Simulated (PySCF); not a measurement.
Intended: F₆OSi₂, triplet, at the geometry of the source list (a higher spin typed on purpose: for a closed-shell molecule this is an excited state) (in this run its highest filled SCF level lies above zero, so its values depend strongly on the basis, on diffuse functions most of all), PySCF with HF/STO-3G.

Here is a job for PySCF.
```python
from pyscf import gto, scf

mol = gto.Mole()
mol.atom = '''
F 
Si 1 1.571973
F  2 1.568134 1 109.699402
F  2 1.571381 3 109.575564 1 -117.613863
O  2 1.591530 3 107.435810 4 -121.631297
Si 5 1.591558 2 150.870023 3 168.602414
F  6 1.571425 5 111.782285 2 48.334073
F  6 1.572037 7 107.342635 5 121.933812
F  6 1.568110 7 109.577050 8 119.074902
'''
mol.basis = 'sto-3g'
mol.spin = 2
mol.verbose = 4
mol.build()

mf = scf.UHF(mol)
mf.max_cycle = 4
mf.kernel()
```

Output, abridged:

```
[INPUT] symmetry False subgroup None
[INPUT] Mole.unit = angstrom
[INPUT] Symbol           X                Y                Z      unit          X                Y                Z       unit  Magmom
[INPUT]  1 F      0.000000000000   0.000000000000   0.000000000000 AA    0.000000000000   0.000000000000   0.000000000000 Bohr   0.0
[INPUT]  2 Si     1.571973000000   0.000000000000   0.000000000000 AA    2.970598445211   0.000000000000   0.000000000000 Bohr   0.0
[INPUT]  3 F      2.100568127156   0.000000000000   1.476357488382 AA    3.969498466315   0.000000000000   2.789911314994 Bohr   0.0
[INPUT]  4 F      2.040590107081  -1.311907897738  -0.727003385112 AA    3.856156434879  -2.479146627379  -1.373837289494 Bohr   0.0
[INPUT]  5 O      2.142240032301   1.304860851585  -0.710704868965 AA    4.048246954128   2.465829640163  -1.343037557739 Bohr   0.0
[INPUT]  6 Si     2.410452531171   2.170843529212  -2.018830598727 AA    4.555095120177   4.102299729495  -3.815036923485 Bohr   0.0
[INPUT]  7 F      1.123111834201   2.292408962289  -2.911776457126 AA    2.122373773898   4.332025104225  -5.502460039924 Bohr   0.0
[INPUT]  8 F      3.535034480028   1.520406039801  -2.904012411713 AA    6.680247008147   2.873151013359  -5.487788120476 Bohr   0.0
[INPUT]  9 F      2.863478394763   3.597983451551  -1.552989229715 AA    5.411189929711   6.799203324148  -2.934724318560 Bohr   0.0

nuclear repulsion = 739.334860335437
number of shells = 31
number of NR pGTOs = 159
number of NR cGTOs = 53
basis = sto-3g
ecp = {}

******** <class 'pyscf.scf.uhf.UHF'> ********
method = UHF
initial guess = minao
damping factor = 0
level_shift factor = 0
DIIS = <class 'pyscf.scf.diis.CDIIS'>
diis_start_cycle = 1
diis_space = 8
diis_damp = 0
SCF conv_tol = 1e-09
SCF conv_tol_grad = None
SCF max_cycles = 4
direct_scf = True
direct_scf_tol = 1e-13
number electrons alpha = 46  beta = 44
Set gradient conv threshold to 3.16228e-05
init E= -1234.28100761294

cycle= 1 E= -1232.87117063911  delta_E= 1.41  |g|= 0.502  |ddm|= 3.32

cycle= 2 E= -1233.10894886631  delta_E= -0.238  |g|= 0.143  |ddm|= 1.32
cycle= 3 E= -1233.13311363981  delta_E= -0.0242  |g|= 0.051  |ddm|= 0.307
cycle= 4 E= -1233.1394204411  delta_E= -0.00631  |g|= 0.0165  |ddm|= 0.296
SCF not converged.
SCF energy = -1233.1394204411 after 4 cycles  <S^2> = 2.0099953  2S+1 = 3.0066562
```

Q: Find the mistake and give the fix.

A: max_cycle is too small for the SCF. The run doesn't converge: `SCF not converged.`. Mend: leave the default of 50.
```diff
 mf = scf.UHF(mol)
-mf.max_cycle = 4
 mf.kernel()
```
The mended run converges to -1233.14027 Eh.
